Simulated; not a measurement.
```yaml
crystal:
  periodic: [false, false, false]
  atoms:
    - {symbol: P, position_ang: [-1.837676, 0.184332, -0.763043]}
    - {symbol: Si, position_ang: [-0.240120, -0.804442, 0.099150]}
    - {symbol: C, position_ang: [1.117820, 0.212894, 0.473554]}
    - {symbol: Cl, position_ang: [1.721242, 0.893567, -0.892674]}
    - {symbol: H, position_ang: [-1.071030, 0.862235, -1.575600]}
    - {symbol: H, position_ang: [-1.844764, 1.122652, 0.148288]}
    - {symbol: H, position_ang: [0.178013, -1.788444, -0.751327]}
    - {symbol: H, position_ang: [-0.669570, -1.371279, 1.270690]}
    - {symbol: H, position_ang: [0.864211, 0.957456, 1.096246]}
    - {symbol: H, position_ang: [1.858417, -0.316076, 0.897384]}
basis:
  gaussian: {orbitals: pcseg-2}
total_charge: 1
magnetization: {spin_polarized: true, initial_magnetization: 1}
hamiltonian: {xc: {name: HF}}
correlation: {method: mp2, frozen_orbitals: {P: 9}}
output: {forces: true}
```

```sh
$ dft run in.yaml --threads 2 --pin off --events-out ev --progress --plain --max-ram 4352MiB
```

Problem. How does the program answer? (Estimate.)

Solution. The calculation gave: The input was rejected before any iteration.
```
Functional definition: HF
Error: "frozen_orbitals" has no count for Si
```
